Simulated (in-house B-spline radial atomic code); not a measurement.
Settings and results of a run for Ge. Computed with a radial B-spline atomic code at the basis-set limit: scalar-relativistic (X2C) OLYP, spin-polarised, spherical fractional occupations, Fermi nucleus of rms radius 4.0742 fm.

Command:
```bash
python run_scf.py task.json out
```
Settings (nuclear radius in fm, mass in u):
```
Z                32
configuration    [Ar] 3d10 4s2 4p2
hamiltonian      x2c
method           optx,lyp
spin_polarised   True
nucleus          fermi
rms_radius       4.0742
atomic_mass      73.92118
speed_of_light   137.035999084
```

Output (hartree, bohr):
```
 radial grid: 78 intervals, B-splines of order 8, outer radius 50 bohr

 iter        energy (Eh)    residual
    1       -2098.808097    3.70e-01
    2       -2099.117142    1.09e-01
    3       -2099.364033    2.82e-02
    4       -2099.383662    1.11e-02
    5       -2099.381217    1.37e-02
    6       -2099.385463    4.03e-03
    7       -2099.385873    4.23e-05
    8       -2099.385873    1.97e-05
    9       -2099.385873    1.54e-06
   10       -2099.385873    8.77e-08

 total energy                     -2099.38587
 kinetic                            2143.6376
 electron-nucleus                  -5067.0522
 Hartree                             904.8531
 exchange-correlation                -80.8244

 orbital      occ     eigenvalue          <r>       <r^2>       <1/r>       r_max
 1s up      1.000      -402.3120    0.0466247  0.00293777     33.0206     0.03029
 1s down    1.000      -402.3098    0.0466244  0.00293774     33.0208     0.03029
 2s up      1.000       -50.4062     0.209715   0.0519416     7.21453       0.176
 2s down    1.000       -50.4055     0.209714   0.0519409     7.21445       0.176
 2p up      3.000       -44.0591     0.183568   0.0412996       6.978      0.1411
 2p down    3.000       -44.0571     0.183571   0.0413005     6.97785      0.1411
 3s up      1.000        -6.1941     0.623797    0.448981     2.30261      0.5425
 3s down    1.000        -6.1931     0.623848    0.448987      2.3021      0.5426
 3p up      3.000        -4.2524      0.64638    0.491961     2.13418      0.5432
 3p down    3.000        -4.2512     0.646259    0.491576     2.13403      0.5433
 3d up      5.000        -1.0818     0.734945    0.694538     1.78452       0.503
 3d down    5.000        -1.0778     0.729877    0.681383     1.79042      0.5029
 4s up      1.000        -0.4414      2.12392      5.2007    0.615943       1.766
 4s down    1.000        -0.3780      2.13494     5.32584    0.621361       1.731
 4p up      2.000        -0.1543      2.83387     9.56725     0.45932       2.219

 Slater integrals (Eh)
   F0(4s up,4s up)               0.425416
   F0(4s up,4s down)             0.424899
   F0(4s up,4p up)               0.362520
   G1(4s up,4p up)               0.227891
   F0(4s down,4s down)           0.424418
   F0(4s down,4p up)             0.361818
   F0(4p up,4p up)               0.321256
   F2(4p up,4p up)               0.163802
```


One-electron X2C: radii and densities carry no picture-change correction, so inner-shell <1/r> comes out high (for 1s by about 2 % at Z = 33, 5 % at 54, 10 % at 75, 30 % at 118) and <r> low.

The calculation behind this took 0.26 s on one thread (processor not recorded).
